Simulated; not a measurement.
All-electron atom: Po2+ in [Hg] 6p1 7p1 (not the ground configuration).

All-electron calculation, Dirac Kohn-Sham, BP86, spin-unpolarised, spherical densities, point nucleus; open shells are shared between the two j in proportion to 2j + 1. Program: a radial shooting solver on a logarithmic mesh with Libxc functionals.

Energy parts (hartree):
total: -22248.6699
kinetic: 26152.4819
electron-nucleus: -56448.4365
Hartree: 8456.1015
exchange-correlation: -408.8167

Orbitals (lengths in bohr, moments of r in powers of bohr; <r^-3> diverges for s and p1/2):
| orbital | occ. | eigenvalue (hartree) | <r^4> | <r> | <r^-3> |
|---|---|---|---|---|---|
| 1s1/2 | 2 | -3423.153 | 3.130e-07 | 0.01553 | - |
| 2s1/2 | 2 | -617.9272 | 0.00004440 | 0.06464 | - |
| 2p1/2 | 2 | -593.9243 | 0.00002604 | 0.05290 | - |
| 2p3/2 | 4 | -503.5981 | 0.00004325 | 0.06208 | 25480 |
| 3s1/2 | 2 | -150.6065 | 0.001597 | 0.1681 | - |
| 3p1/2 | 2 | -139.7644 | 0.001378 | 0.1587 | - |
| 3p3/2 | 4 | -119.4710 | 0.001999 | 0.1754 | 6078 |
| 3d3/2 | 4 | -101.7987 | 0.001301 | 0.1521 | 1070 |
| 3d5/2 | 6 | -97.51557 | 0.001452 | 0.1571 | 863.6 |
| 4s1/2 | 2 | -35.68817 | 0.03440 | 0.3698 | - |
| 4p1/2 | 2 | -30.95497 | 0.03603 | 0.3704 | - |
| 4p3/2 | 4 | -25.92037 | 0.05123 | 0.4052 | 1516 |
| 4d3/2 | 4 | -18.24677 | 0.05787 | 0.4079 | 244.0 |
| 4d5/2 | 6 | -17.30780 | 0.06414 | 0.4189 | 192.3 |
| 4f5/2 | 6 | -7.33099 | 0.08908 | 0.4261 | 43.53 |
| 4f7/2 | 8 | -7.11126 | 0.09411 | 0.4321 | 41.15 |
| 5s1/2 | 2 | -7.16150 | 0.7695 | 0.8096 | - |
| 5p1/2 | 2 | -5.49569 | 1.010 | 0.8589 | - |
| 5p3/2 | 4 | -4.49604 | 1.493 | 0.9460 | 297.4 |
| 5d3/2 | 4 | -2.14821 | 3.628 | 1.144 | 34.10 |
| 5d5/2 | 6 | -2.02006 | 4.142 | 1.181 | 26.28 |
| 6s1/2 | 2 | -1.40431 | 25.37 | 1.935 | - |
| 6p1/2 | 0.333333 | -1.00653 | 45.98 | 2.224 | - |
| 6p3/2 | 0.666667 | -0.87509 | 68.42 | 2.458 | 38.98 |
| 6d3/2 | 0 | -0.44317 | 355.5 | 3.667 | 2.831 |
| 6d5/2 | 0 | -0.43247 | 391.5 | 3.766 | 2.229 |
| 7s1/2 | 0 | -0.47142 | 653.3 | 4.435 | - |
| 7p1/2 | 0.333333 | -0.37359 | 1139 | 5.111 | - |
| 7p3/2 | 0.666667 | -0.34650 | 1443 | 5.430 | 8.533 |

The highest occupied level is 7p3/2 at -9.429 eV. The configuration is held as typed, so some empty levels lie below it. The density falls to 0.001 e/bohr^3 at r = 4.83 bohr.

Run time: the run behind this took 0.3 s on one thread (processor not recorded).
